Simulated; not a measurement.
`BOC(C)C`. Total charge 0; spin multiplicity 1. The structure was optimised at the PBE0-D4/def2-TZVP level. It is one conformer, not always the lowest.

```xyz
14

B    -0.328   -1.362   -1.752
O    -0.173   -1.066   -0.457
C     0.040    0.271    0.003
C    -1.113    0.653    0.905
C     1.376    0.322    0.710
H    -0.291   -0.492   -2.584
H    -0.501   -2.514   -2.031
H     0.059    0.933   -0.871
H    -0.981    1.670    1.280
H    -2.060    0.605    0.365
H    -1.167   -0.027    1.759
H     1.382   -0.364    1.560
H     1.573    1.331    1.079
H     2.184    0.039    0.033
```

Question: What is the dipole moment at PBE/def2-TZVPP? (Estimate.)

Answer: Computed: 1.88 D, with components (0.29, 1.63, 0.91) D in this frame, pointing from negative to positive charge.

Question: And with r2SCAN, B3LYP, ωB97M-V? (An estimate is asked.)

Answer: The calculation gave: r2SCAN 1.86 D, B3LYP 1.83 D, ωB97M-V 1.83 D.

Question: Give the Mulliken charges with PBE, r2SCAN, B3LYP in def2-TZVPP. (An estimate is asked.)

Answer: Computed: 
| atom | PBE | r2SCAN | B3LYP |
| --- | --- | --- | --- |
| B1 | 0.01 | 0.10 | 0.02 |
| O2 | -0.19 | -0.28 | -0.27 |
| C3 | 0.20 | 0.26 | 0.21 |
| C4 | -0.25 | -0.15 | -0.25 |
| C5 | -0.25 | -0.15 | -0.25 |
| H6 | -0.03 | -0.04 | -0.01 |
| H7 | -0.01 | -0.02 | 0.01 |
| H8 | 0.03 | 0.01 | 0.04 |
| H9 | 0.07 | 0.04 | 0.08 |
| H10 | 0.09 | 0.05 | 0.09 |
| H11 | 0.08 | 0.05 | 0.08 |
| H12 | 0.08 | 0.05 | 0.08 |
| H13 | 0.07 | 0.04 | 0.07 |
| H14 | 0.09 | 0.05 | 0.09 |

B3LYP here is the variant with VWN-RPA as its local correlation; programs differ in this.

Wall-clock times of runs on this molecule (14 atoms): PBE0-D4/def2-TZVPP single point, 2.9 s; B97M-V/def2-TZVPP single point, 8.5 s; wB97M-V/def2-TZVPP single point, 11 s; PBE0-D4/def2-TZVP relaxation, 18 s; PBE0-D4/def2-TZVP vibrational analysis, 2.8 min. They ran on 4 threads (processor not recorded). The program was a development build.
